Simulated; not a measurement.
All-electron atom: Lr31+ in [Xe] 4f14 5d4. Calculated with a radial shooting solver on a logarithmic mesh with Libxc functionals: scalar-relativistic Kohn-Sham, PBE, spin-unpolarised, spherical densities, point nucleus.

Normalised radial functions P(r) = r R(r), r in bohr:

r              4d      4f       6s
0.000973   0.0001  0.0000   0.1515
0.001115   0.0001  0.0000   0.1623
0.001287   0.0002  0.0000   0.1740
0.001475   0.0003  0.0000   0.1851
0.00169    0.0004  0.0000   0.1960
0.001936   0.0006  0.0000   0.2065
0.002236   0.0009  0.0000   0.2168
0.002562   0.0012  0.0000   0.2252
0.002935   0.0018  0.0000   0.2318
0.003362   0.0025  0.0000   0.2361
0.003883   0.0036  0.0000   0.2373
0.004449   0.0051  0.0000   0.2342
0.005097   0.0073  0.0001   0.2263
0.005839   0.0103  0.0001   0.2125
0.006744   0.0149  0.0002   0.1904
0.007726   0.0209  0.0003   0.1616
0.008852   0.0294  0.0005   0.1242
0.01014    0.0411  0.0008   0.0780
0.01162    0.0572  0.0013   0.0234
0.01342    0.0806  0.0022  -0.0426
0.01537    0.1106  0.0035  -0.1101
0.01761    0.1505  0.0056  -0.1791
0.02018    0.2029  0.0089  -0.2443
0.0233     0.2747  0.0144  -0.3016
0.0267     0.3607  0.0226  -0.3362
0.03059    0.4659  0.0350  -0.3429
0.03505    0.5907  0.0536  -0.3138
0.04047    0.7412  0.0830  -0.2381
0.04637    0.8939  0.1236  -0.1241
0.05312    1.0447  0.1811   0.0233
0.06086    1.1752  0.2605   0.1871
0.07029    1.2639  0.3743   0.3481
0.08053    1.2699  0.5145   0.4526
0.09226    1.1700  0.6893   0.4757
0.1057     0.9402  0.8972   0.3925
0.1221     0.5463  1.1457   0.1860
0.1399     0.0481  1.3920  -0.0896
0.1602    -0.5272  1.6273  -0.3781
0.1836    -1.1086  1.8241  -0.5921
0.2103    -1.6105  1.9528  -0.6462
0.2429    -1.9656  1.9867  -0.4742
0.2783    -2.0797  1.9081  -0.1143
0.3188    -1.9727  1.7258   0.3385
0.3653    -1.6873  1.4615   0.7291
0.4218    -1.2763  1.1321   0.8957
0.4833    -0.8761  0.8182   0.7167
0.5537    -0.5342  0.5395   0.2300
0.6344    -0.2857  0.3202  -0.4178
0.7326    -0.1253  0.1615  -1.0340
0.8394    -0.0485  0.0733  -1.3480
0.9616    -0.0155  0.0284  -1.3299
1.102     -0.0040  0.0091  -1.0533
1.272     -0.0007  0.0022  -0.6553
1.458     -0.0001  0.0004  -0.3357
1.67      0.0000  0.0001  -0.1368
1.913     0.0000  0.0000  -0.0434
2.21      0.0000  0.0000  -0.0095
2.532     0.0000  0.0000  -0.0016
2.9       0.0000  0.0000  -0.0002

4d: eigenvalue -2000.0 eV, 1 radial node at r = 0.142 bohr, <r> = 0.298 bohr, 90 % of the charge inside 0.438 bohr. 4f: eigenvalue -1542.2 eV, 0 radial nodes, <r> = 0.284 bohr, 90 % of the charge inside 0.432 bohr. 6s (empty): eigenvalue -751.10 eV, 5 radial nodes at r = 0.0122, 0.0521, 0.134, 0.288, 0.582 bohr, <r> = 0.870 bohr, 90 % of the charge inside 1.20 bohr.

Time and hardware: the calculation behind this took 0.15 s (wall time) on one thread (processor not recorded).
